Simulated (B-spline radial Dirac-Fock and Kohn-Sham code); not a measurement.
**X-ray scattering factor of Bk⁶⁶⁺**

System: Bk⁶⁶⁺, 1s2 2s2 2p6 3s2 3p6 3d10 4s2 4p1.

The computed values come from a B-spline atomic structure program: Dirac-Fock orbitals of the configuration average with a finite nucleus. f₀ is the Fourier transform of the spherical electron density, S the Waller-Hartree incoherent function, and s = sin θ/λ. The electron scattering factor follows from the Mott-Bethe formula f_e = 0.023934 Å⁻¹·(Z − f₀)/s².

```csv
s (Å⁻¹),f₀,S,f_e (Å)
0,31.000,0.000,–
0.08,30.971,0.032,246.929
0.1,30.954,0.051,158.074
0.12,30.934,0.073,109.807
0.15,30.897,0.113,70.316
0.18,30.852,0.163,48.864
0.22,30.779,0.242,32.747
0.27,30.668,0.362,21.778
0.33,30.507,0.535,14.614
0.4,30.281,0.774,9.980
0.49,29.932,1.135,6.686
0.6,29.425,1.647,4.493
0.73,28.721,2.328,3.067
0.9,27.659,3.300,2.049
1.1,26.254,4.497,1.399
1.35,24.356,5.985,0.954
1.65,22.018,7.689,0.659
2.02,19.242,9.645,0.456
2.47,16.215,11.825,0.317
3.02,13.130,14.185,0.220
3.7,10.189,16.654,0.152
4.53,7.727,19.165,0.104
5.54,6.011,21.627,0.071
```

f₀ starts at the number of electrons, 31, and has fallen to half at s ≈ 2.60 Å⁻¹. The sum of ⟨r²⟩ over the electrons is 0.6238 bohr². For an ion f_e diverges as s goes to zero, because of the net charge.
